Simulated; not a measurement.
Ra VII, configuration [Hg] 6p2. Method: scalar-relativistic Kohn-Sham, PBE, spin-unpolarised, spherical densities, point nucleus; computed with a radial shooting solver on a logarithmic mesh with Libxc functionals.

Normalised radial functions P(r) = r R(r), r in bohr:

r,6p
0.001585,0.0040
0.002461,0.0081
0.003821,0.0161
0.005934,0.0314
0.00914,0.0580
0.01419,0.0999
0.02204,0.1481
0.03421,0.1636
0.05312,0.0733
0.08249,-0.1339
0.1281,-0.2181
0.1973,0.0904
0.3063,0.3157
0.4756,-0.1990
0.7385,-0.4442
1.147,0.3884
1.78,0.8925
2.765,0.4116
4.258,0.0466

6p: eigenvalue -72.992 eV, 4 radial nodes at r = 0.0631, 0.180, 0.418, 0.967 bohr, <r> = 1.84 bohr, 90 % of the charge inside 2.59 bohr.

The calculation behind this took 0.19 s on one thread (processor not recorded).
